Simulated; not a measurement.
PBE against PBE0 for CH6F2Si2 (SMILES FC[Si@H](F)[SiH3]), multiplicity 1. Each level is taken at its own relaxed geometries (where no basis is named, def2-TZVP; DFT functionals carry a dispersion term only where D3 is named).

The structure compared is the lowest at PBE0 among those that both levels reach and that pass the checks made (modes over 15 cm⁻¹, clear bonding, no singlet with degenerate open orbitals and, where defined, T1 under 0.022 for singlets or 0.03 for open shells and <S²> within 0.1 of the pure value). Its geometry at PBE0:

```xyz
11

F     -1.5227     0.8194     1.4217
C     -1.5847     0.6974     0.0382
Si    -0.3079    -0.5349    -0.6083
F     -0.8228    -2.0288    -0.3165
Si     1.7889    -0.2246     0.3949
H     -1.4068     1.6857    -0.4031
H     -2.6010     0.3902    -0.2338
H     -0.2643    -0.3616    -2.0868
H      2.7855    -1.1365    -0.2262
H      2.2158     1.1824     0.1656
H      1.7199    -0.4888     1.8544
```
Charge 0, spin multiplicity 1.

```json
[
 {"quantity": "mean C–H bond (Å)", "PBE": "1.104", "PBE0": "1.096", "PBE − PBE0": "+0.008"},
 {"quantity": "mean C–Si bond (Å)", "PBE": "1.900", "PBE0": "1.889", "PBE − PBE0": "+0.012"},
 {"quantity": "mean F–C bond (Å)", "PBE": "1.410", "PBE0": "1.390", "PBE − PBE0": "+0.020"},
 {"quantity": "mean F–Si bond (Å)", "PBE": "1.627", "PBE0": "1.607", "PBE − PBE0": "+0.020"},
 {"quantity": "mean Si–H bond (Å)", "PBE": "1.497", "PBE0": "1.487", "PBE − PBE0": "+0.010"},
 {"quantity": "mean Si–Si bond (Å)", "PBE": "2.354", "PBE0": "2.345", "PBE − PBE0": "+0.009"},
 {"quantity": "highest mode (cm⁻¹)", "PBE": "2996", "PBE0": "3087", "PBE − PBE0": "-91"},
 {"quantity": "harmonic zero-point energy (kcal/mol)", "PBE": "40.17", "PBE0": "41.62", "PBE − PBE0": "-1.45"}
]
```

The ab initio and DFT runs are restricted. Only some starts were tried; other isomers or loose complexes may lie lower. Modes are matched by rank, not by symmetry. 

PBE0 is itself an approximate functional, so these are differences between two approximations. Differences are taken before rounding.
Bonds are judged by distance (1.2 times the sum of covalent radii, 1.32 for bridging hydrogen, 1.5 where pieces are held stiffly; atoms across a flat four-ring of two O, N, S or halogen bridges, and doubly bridged s-block atoms, are not joined).
